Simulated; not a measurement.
A set of 12 reactions (redistribution), with CCSD(T)/CBS values in kJ/mol:

```json
{"reaction": "`[CH3][AlH][SH]` + `F[SiH](F)S[SiH3]` → `[CH3][AlH][S][SiH3]` + `F[SiH](F)S`", "ΔE": "1.1"}
{"reaction": "`C[Se][SiH3]` + `O[CH2][SnH]([F])[Cl]` → `[F][SnH]([SiH3])[Cl]` + `C[Se]CO`", "ΔE": "30.6"}
{"reaction": "`C[N](C)[Sn]([OH])([N](C)C)[N](C)C` + `CB1C=C1` → `C[N](C)[SnH]([N](C)C)[N](C)C` + `OCB1C=C1`", "ΔE": "141.4"}
{"reaction": "`B[SiH2]O` + `[AlH2][SiH2][ZnH]` → `O[SiH2][SiH2][ZnH]` + `[BH2][AlH2]`", "ΔE": "22.7"}
{"reaction": "`CCO[SiH2]OC` + `[SH][In]([SH])[Cl]` → `CCO[SiH2]Cl` + `C[O][In]([SH])[SH]`", "ΔE": "92.2"}
{"reaction": "`ClBB[SeH]` + `[CH3][Ga]([CH3])[NH2]` → `[CH3][Ga]([CH3])[BH]Cl` + `NB[SeH]`", "ΔE": "-48.2"}
{"reaction": "`[Cl][InH][SeH]` + `C#C[SiH](F)F` → `[F][In]([Cl])[SeH]` + `C#C[SiH2]F`", "ΔE": "102.8"}
{"reaction": "`N[SiH2]N` + `C[O][AlH][SH]` → `CO[SiH](N)N` + `[AlH2][SH]`", "ΔE": "16.0"}
{"reaction": "`ClBB[SeH]` + `Cl[CH2][SnH3]` → `ClB[CH2][SnH3]` + `ClB[SeH]`", "ΔE": "-204.9"}
{"reaction": "`[NH2][In]([NH2])[SH]` + `[CH3][Zn][F]` → `[NH2][In]([F])[SH]` + `[CH3][Zn][NH2]`", "ΔE": "16.2"}
{"reaction": "`O=C[BH][GeH3]` + `[F][Al]1[CH2][SiH2]1` → `O=CBF` + `[GeH3][Al]1[CH2][SiH2]1`", "ΔE": "-0.4"}
{"reaction": "`[OH][GeH]([F])[SiH3]` + `BN` → `[OH][GeH2][SiH3]` + `NBF`", "ΔE": "-56.0"}
```

Calculated with an electronic-structure code (gas phase, PBE0-D4/def2-TZVP geometries, no zero-point term in ΔE). CCSD(T)/CBS is the MP2 limit (def2-TZVPP, def2-QZVPP) plus CCSD(T) − MP2 in def2-TZVPP, frozen cores. This one scheme is used for every species. Functionals use def2-TZVPP. B3LYP here is the variant with VWN-RPA as its local correlation; programs differ in this. def2 core potentials past Kr. For Ga, Ge, In, Se, Sn outer-core shells are correlated without core-valence functions, which leaves a few kJ/mol of doubt a bond. Scalar relativity is left out up to krypton. One conformer a species, not always the lowest.

**Question.** Give the mean, mean absolute and largest difference (level minus CCSD(T)/CBS, kJ/mol) for: B3LYP-D4, ωB97X-V, ωB97M-V, PBE, HF/def2-TZVPP, MP2/def2-TZVPP, SCS-MP2/def2-TZVPP, CCSD/def2-TZVPP, CCSD(T)/def2-TZVPP, HF/def2-QZVPP, MP2/def2-QZVPP, SCS-MP2/def2-QZVPP, HF/CBS(def2), MP2/CBS(def2). (An estimate is asked.)

**Answer.** Computed: 
```csv
level,mean,mean absolute,largest
B3LYP-D4,-1.6,3.9,-8.7
ωB97X-V,-1.5,3.8,-8.8
ωB97M-V,-2.0,3.8,-9.3
PBE,-3.9,6.9,-15.4
HF/def2-TZVPP,0.7,7.8,28.4
MP2/def2-TZVPP,-0.1,3.2,-14.1
SCS-MP2/def2-TZVPP,0.2,2.2,-4.9
CCSD/def2-TZVPP,-0.2,3.0,-8.4
CCSD(T)/def2-TZVPP,-0.6,2.2,4.7
HF/def2-QZVPP,1.2,7.6,28.2
MP2/def2-QZVPP,0.4,3.1,-13.4
SCS-MP2/def2-QZVPP,0.7,1.8,4.4
HF/CBS(def2),1.3,7.6,28.2
MP2/CBS(def2),0.5,3.2,-13.3
```

The largest T1 diagnostic in the set is 0.018, for `O=C[BH][GeH3]` (customary mark 0.02).

CCSD(T)/CBS is a level of theory with its own doubt, and the functionals carry their triple-zeta basis error, so these figures describe this set and don't rank the functionals.

Wall times of runs on species here (5 to 30 atoms): PBE0-D4/def2-TZVPP single point (47 runs), 0.45 to 15 s each on 2 to 11 threads, plus one NVIDIA H100 GPU for 4 of the runs; B97M-V/def2-TZVPP single point (39 runs), 1.1 to 22 s each on 2 to 11 threads, plus one NVIDIA H100 GPU for 3 of the runs; wB97M-V/def2-TZVPP single point (47 runs), 1.6 to 26 s each on 2 to 11 threads, plus one NVIDIA H100 GPU for 4 of the runs; MP2/def2-QZVPP single point (34 runs), 5.5 to 57 s each on 2 to 11 threads, plus one NVIDIA H100 GPU for 4 of the runs; PBE0-D4/def2-TZVP relaxation (47 runs), 3 s to 3.5 min each on 2 to 11 threads, plus one NVIDIA H100 GPU for 4 of the runs; PBE0-D4/def2-TZVP vibrational analysis (37 runs), 9 s to 6.6 min each on 2 to 4 threads, plus one NVIDIA H100 GPU for one of the runs. They ran on various AMD EPYC, Arm Neoverse and Intel Xeon processors (where recorded). Some hosts and some GPUs were shared with other jobs. The program was a development build.
